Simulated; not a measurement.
Species: Si III. Configuration: [Ne] 3s2.

Calculated with a radial shooting solver on a logarithmic mesh with Libxc functionals: non-relativistic Kohn-Sham, LDA (Slater exchange, Perdew-Wang correlation), spin-unpolarised, spherical densities, point nucleus.

Energy parts (Ry):
part                       energy
total                  -574.62693
kinetic                 573.29948
electron-nucleus      -1353.52581
Hartree                 243.66466
exchange-correlation    -38.06526

Orbitals (lengths in bohr, moments of r in powers of bohr):
| orbital | occ. | eigenvalue (Ry) | <r^4> | <r^2> |
|---|---|---|---|---|
| 1s | 2 | -131.9821 | 0.0007359 | 0.01688 |
| 2s | 2 | -11.71729 | 0.2822 | 0.3905 |
| 2p | 6 | -8.60090 | 0.2960 | 0.3646 |
| 3s | 2 | -2.10198 | 30.10 | 4.360 |
| 3p | 0 | -1.51877 | 53.36 | 5.708 |
| 4s | 0 | -0.70511 | 817.9 | 23.73 |

The highest occupied level is 3s at -28.599 eV. The electron density at the nucleus is 1757 e/bohr^3.

Time and hardware: the run behind this took 0.06 s on one thread (processor not recorded).
